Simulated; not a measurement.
Ra56+, 32 electrons, occupied as [Ar] 3d10 4s2 4p2. Method: scalar-relativistic Kohn-Sham, PBE, spin-unpolarised, spherical densities, point nucleus; computed with a radial shooting solver on a logarithmic mesh with Libxc functionals.

Unscreened Slater integrals over Kohn-Sham orbitals (cm^-1).

F0(4p,4p): 617550
F2(4p,4p): 319360
F0(4p,4s): 628200
G1(4p,4s): 420760
F0(4p,3d): 779870
F2(4p,3d): 230860
G1(4p,3d): 74616
G3(4p,3d): 76137
F0(4p,3p): 766350
F2(4p,3p): 246150
G0(4p,3p): 67490
G2(4p,3p): 80945
F0(4s,4s): 640040
F0(4s,3d): 799100
G2(4s,3d): 78790
F0(4s,3p): 784910
G1(4s,3p): 81799
F0(3d,3d): 1396400
F2(3d,3d): 716740
F4(3d,3d): 462410
F0(3d,3p): 1305400
F2(3d,3p): 627740
G1(3d,3p): 681280
G3(3d,3p): 452330
F0(3p,3p): 1253300
F2(3p,3p): 625650

Derived for the open shells (J is the average intra-shell exchange parameter used in DFT+U). 4p: J = F2/5 = 63870 cm^-1.

The run behind this took 0.11 s of wall time on one thread (processor not recorded).
